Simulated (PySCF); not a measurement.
Identify the compound

Molecular formula: C7H10B2. Simulated spectra:

1H NMR (600 MHz, computed): δ 8.19 (d, 2H), 7.73 (br, 2H), 7.66 (m, 1H), 7.57 (m, 2H), 7.31 (br, 1H), 3.93 (m, 2H).

13C{1H} NMR (computed): δ 151.2 (C), 150.1 (CH, 2C), 144.8 (CH), 136.4 (CH, 2C), 54.5 (CH2).

Computed data (PySCF): geometry from PBE0-D3(BJ)/def2-SVP, σ from GIAO-CAM-B3LYP/pcSseg-1. Non-relativistic Hamiltonian, in vacuum, single conformer, averaged over atoms made equivalent by symmetry, fast rotation or ring inversion.

Chemical shifts δ = σref − σ; TMS for 1H (σ = 31.33 ppm) and 13C (σ = 182.45 ppm), all at this level.

Question: What is the structure?

Answer: 
5 carbon signals for 7 carbons: some carbons are equivalent by symmetry or fast rotation. Carbon types of the structure: 1 × C, 5 × CH, 1 × CH2, leaving 3 H on heteroatoms. δC 151.2: substituted aromatic carbon. δC 150.1, 144.8, 136.4: aromatic CH. δC 54.5: sp3 CH2 bonded to 2 B. δH 8.19, 7.66, 7.57: hydrogen on an aromatic CH; aromatic region. δH 7.73: hydrogen on a boron bonded to C. δH 7.31: hydrogen on a boron bonded to 2 C. δH 3.93: hydrogen on an sp3 CH2 bonded to 2 B.

These data were computed for `BCBc1ccccc1`.

The data come from this structure; uniqueness wasn't tested.

Hydrogens on boron are broadened and split by 11B (spin 3/2, 80 %) and 10B (spin 3). A carbon bonded to boron is broadened by the quadrupolar boron nucleus and is often missing from a measured spectrum. Shifts are as computed, not scaled to solution data. Of 1309 compounds with measured shifts, 239 miss one by over three times the rms of a fit or turn the order of signals round; such compounds aren't used in these exercises. No couplings were computed; multiplicities are counted from neighbouring protons, with m where these are inequivalent, close in shift, in a saturated or five-membered ring or joined by F or P, and br s for small geminal =CH2 splittings.

Cost: the CAM-B3LYP/pcSseg-1 NMR shielding run behind this (19 atoms in its input) took 41 s of wall time on one thread of Arm Neoverse V2, with a peak memory of 1.1 GiB. The host was shared with other jobs, which can slow a run.
